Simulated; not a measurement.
A nudged elastic band was laid between two geometries of CH4F2OSi + FH (11 atoms, charge 0, multiplicity 1).

Computed with RKS B3LYP-D4/cc-pVDZ.

```yaml
movable_images: 9
climbing_image: yes
spring: 5.0 eV/Å²
optimiser: quadratic models (default)
start_path: through a guess of the saddle point
force_threshold: 0.05 eV/Å
iteration_limit: 40
end_points: relaxed
```

Image 0:

```xyz
11
Properties=species:S:1:pos:R:3
Si -0.306 0.619 1.103
O -0.017 -0.519 -0.093
C -0.424 -0.343 -1.462
F -1.829 1.171 0.867
F 0.648 1.925 0.901
H -0.175 0.029 2.438
H 1.524 -1.043 0.497
F 2.158 -0.910 1.183
H -0.473 -1.338 -1.924
H -1.416 0.132 -1.510
H 0.310 0.278 -2.001
```

Image 10:

```xyz
11
Properties=species:S:1:pos:R:3
Si -0.011 0.432 1.726
O 0.649 0.200 -0.761
C -0.293 -0.376 -1.664
F -1.431 0.287 0.934
F 0.793 1.805 1.392
H -0.369 0.497 3.156
H 1.391 -0.415 -0.663
F 0.935 -0.898 1.582
H -0.658 -1.358 -1.315
H -1.147 0.311 -1.712
H 0.139 -0.484 -2.675
```

Task: What changes between the two ends?

Result: Bonds broken: Si1–O2, H7–F8. Bonds formed: Si1–F8, O2–H7. CH4F2OSi + FH becomes CH4O + F3HSi.

Task: What energy profile does the band end with?

Result: It converged. The highest image is number 5 of 0 to 10, 11.3 kcal/mol above the first end and 17.7 kcal/mol above the last; the last end lies 6.4 kcal/mol below the first. A vibrational analysis at the climbing image gives one clearly imaginary mode, 753i cm⁻¹: a first-order saddle point. The orbitals stay closed-shell, which can raise the energy where a bond breaks towards radicals; this wasn't checked here.

```tsv
image	path coordinate (Å)	energy (kcal/mol)	Si1–O2 (Å)	H7–F8 (Å)	Si1–F8 (Å)
0	0.00	0.0	1.68	0.94	2.90
1	0.47	0.1	1.68	0.94	2.84
2	0.93	0.5	1.68	0.94	2.79
3	1.40	1.0	1.68	0.95	2.73
4	1.86	4.2	1.71	0.98	2.32
5	2.33	11.3	1.79	1.20	1.96
6	2.83	3.1	1.91	1.72	1.74
7	3.32	0.7	2.02	1.98	1.70
8	3.82	-1.4	2.14	2.04	1.68
9	4.32	-4.8	2.35	2.14	1.65
10	4.81	-6.4	2.58	2.34	1.64
```

Task: What is the geometry of the highest image?

Result: 
```xyz
11
Properties=species:S:1:pos:R:3
Si -0.010 0.505 1.231
O 0.419 -0.073 -0.408
C -0.420 -0.448 -1.513
F -1.479 1.106 0.735
F 0.770 1.891 1.595
H -0.446 -0.376 2.327
H 1.341 -0.552 0.122
F 1.697 -0.455 1.266
H -0.708 -1.507 -1.428
H -1.310 0.191 -1.485
H 0.145 -0.282 -2.440
```

Task: What are the harmonic wavenumbers there?

Result: 753i, 58, 114, 133, 208, 298, 320, 383, 587, 606, 639, 748, 857, 930, 1012, 1051, 1132, 1165, 1207, 1447, 1472, 1473, 2030, 2310, 3049, 3139, 3176 cm⁻¹.

Time of the run: 7.8 min on 2 threads of Arm Neoverse V1, with other jobs on the host, peak memory 0.29 GiB.
